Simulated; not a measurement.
Spin states of ZrH, started linear. Each multiplicity (2, 4, 6) was relaxed separately from this start (or a copy with other small noise):

```xyz
2

Zr    -0.0387    -0.0311    -1.0318
H      0.0387     0.0311     1.0318
```

Charge 0. Energies are electronic, without zero-point terms. Only these multiplicities were tried. The multiplicity alone is fixed; the spatial state is the one that the search reached.

Results with r2SCAN/def2-TZVP with def2 ECPs (unrestricted):

| state | ΔE (kcal/mol) | <S²> | point group | bonding | Hessian |
|---|---|---|---|---|---|
| doublet | 5.3 | 1.60 | C∞v | same bonds | minimum |
| quartet | 0.0 | 3.76 | C∞v | same bonds | minimum |
| sextet | 65.8 | 8.75 | C∞v | separated Zr + H (closest contact Zr···H 4.4 Å) | shallow minimum of a very loose contact (lowest mode 41 cm⁻¹) |

- doublet: Bond lengths (Å): Zr1–H2 1.835.
- quartet: Bonds (Å): Zr1–H2 1.859.
- sextet: Shortest distance (Å): Zr1···H2 4.43.

Spin–orbit coupling is left out, which matters for heavy atoms.
doublet: <S²> is 1.60 against 0.75 for a pure state, so the energy is that of a mixture of spin states.
sextet: Which piece holds the spin is not read from the run.
sextet: Distances between the pieces and their soft modes are only loosely converged.
